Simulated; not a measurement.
Program: an electronic-structure code. Geometries: PBE0-D4/def2-TZVP. ΔE: electronic, gas phase. CCSD(T)/CBS adds triple-zeta CCSD(T) − MP2 to the extrapolated MP2 energy (def2 sets, frozen cores). This one scheme is used for every species. Functionals use def2-TZVPP. Elements past krypton have def2 core potentials. For In outer-core shells are correlated without core-valence functions, which leaves a few kJ/mol of doubt a bond.

Consider the formal exchange of groups at the In–N bond: `[NH2][InH2]` + `CCF` → `C[CH](F)[InH2]` + NH₃.

`[NH2][InH2]`:

Z-matrix (Å, degrees):
```
N
In 1 2.007
H 1 1.006 2 124.3
H 1 1.006 2 124.3 3 -179.6
H 2 1.712 1 115.0 3 -0.2
H 2 1.712 1 115.0 3 179.8
```

`CCF`:

```xyz
8

C     0.289    0.008    0.713
C    -0.210   -0.024   -0.705
F    -1.566    0.259   -0.740
H     1.358   -0.216    0.737
H    -0.231   -0.734    1.323
H     0.133    0.993    1.157
H    -0.069   -1.009   -1.159
H     0.296    0.723   -1.325
```

`C[CH](F)[InH2]`:

Z-matrix (Å, degrees):
```
C
C 1 1.503
H 1 1.095 2 111.0
H 1 1.092 2 111.9 3 -121.1
H 1 1.094 2 109.8 3 119.2
F 2 1.414 1 108.7 3 56.9
In 2 2.197 1 116.7 3 171.8
H 2 1.094 1 110.5 3 -58.9
H 7 1.726 2 121.1 1 146.8
H 7 1.729 2 117.1 1 -36.9
```

NH₃:

Cartesian coordinates in Å:
```
N -0.100 0.242 0.103
H -0.334 -0.543 0.697
H -0.474 0.042 -0.816
H 0.909 0.259 0.016
```

```csv
level,ΔE (eV)
ωB97M-V,0.68
HF/def2-SVP,0.81
CCSD(T)/def2-TZVPP,0.70
SCS-MP2/def2-QZVPP,0.75
```

Problem. What does CCSD(T)/CBS give? (An estimate is asked.)

Solution. Computed: +0.71 eV. The listed levels differ from it by -0.03, 0.10, -0.01, 0.04 eV.

Largest T1 diagnostic among the species: 0.016.

The D4 term adds −0.05 eV with B3LYP and −0.03 eV with PBE0; it sums over pairs of atoms, weighted by their polarisabilities, and B3LYP, whose exchange is more repulsive, gets the larger term. Leaving LDA and LC-ωPBE aside and taking each functional with its dispersion term where it has one, the values, not all of them listed here, spread over 0.14 eV, from revPBE-D4 to B2PLYP. LDA lies +0.04 eV from PBE without D4. From PBE to PBE0 (25 % exact exchange), in def2-TZVPP and without D4, ΔE moves by +0.03 eV.

B3LYP here is the variant with VWN-RPA as its local correlation; programs differ in this.

CCSD(T)/CBS has its own doubt, a few kJ/mol and more with outer-core shells, so smaller differences from it don't rank the levels.

Wall-clock times of runs on species here (4 to 10 atoms): CCSD(T)/def2-SVP single point (4 runs), 0.51 to 11 s each; PBE0-D4/def2-TZVPP single point (4 runs), 0.46 to 4.5 s each; LC-wPBE/def2-TZVPP single point (2 runs), 0.75 to 4.2 s each; PBE0-D4/def2-TZVP relaxation (4 runs), 2.4 to 98 s each; CCSD(T)/def2-QZVPP single point, 10 s; PBE0-D4/def2-TZVP vibrational analysis (4 runs), 7.5 s to 3.6 min each. They ran on 2 threads of AMD EPYC 7R13 or Arm Neoverse V1 (where recorded). Some hosts were shared with other jobs. The program was a development build.
